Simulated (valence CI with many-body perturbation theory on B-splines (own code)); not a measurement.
# Sensitivity of CI+MBPT for Bh93+

Computed by relativistic CI+MBPT: four valence electrons over a frozen Dirac-Fock core [Ne], radial functions for each j: 6 s, 6 p, 5 d, 3 f, 1 g, with the one-electron correlation potential Σ1 (screened to all orders), the two-electron term Σ2, the three-electron term Σ3, Breit, model QED; selected single and double excitations, second order for the rest, scaled by the run's own slope (own B-spline code, finite nucleus).

No measured spectrum was set against this ion. As an estimate, large intervals hold to a few tenths of a per cent, small ones and those within an open d or f shell to about a per cent.

The reference run has the lowest level (3s^2 3p1/2^2) J=0 and an ionisation energy of 17022.2 eV. Its largest variational space holds 9997 state functions.

Levels are named by their leading jj configuration (3d3/2^4 stands for four electrons in 3d with j = 3/2), which in mixed levels can hold well under half, so a name can repeat and another be missing.

Reference levels: (3s^2 3p1/2 3p3/2) J=1 169.10, (3s^2 3p1/2 3p3/2) J=2 170.03, (3s 3p1/2^2 3p3/2) J=2 192.27, (3s 3p1/2^2 3p3/2) J=1 194.68, (3s^2 3p1/2 3d3/2) J=2 194.97, (3s^2 3p1/2 3d3/2) J=1 201.51, (3s 3p1/2^2 3d3/2) J=1 218.77, (3s 3p1/2^2 3d3/2) J=2 219.73, (3s^2 3p1/2 3d5/2) J=2 229.92, (3s^2 3p1/2 3d5/2) J=3 230.26, (3s 3p1/2^2 3d5/2) J=3 253.19, (3s 3p1/2^2 3d5/2) J=2 254.99 Ry.

Q: Rank these changes by the mean size of the shift of these levels, smallest first.
A. averaging of valence orbitals over low configurations on → off
B. scale of Σ1 1 → 0.8
C. three-electron term on → off

A: A (160 cm⁻¹), B (550 cm⁻¹), C (1200 cm⁻¹).

Timing: 4 timed runs behind this took 20 to 22 s of wall time each, on one thread of Arm Neoverse N1. The hosts were shared, so the times are rough.
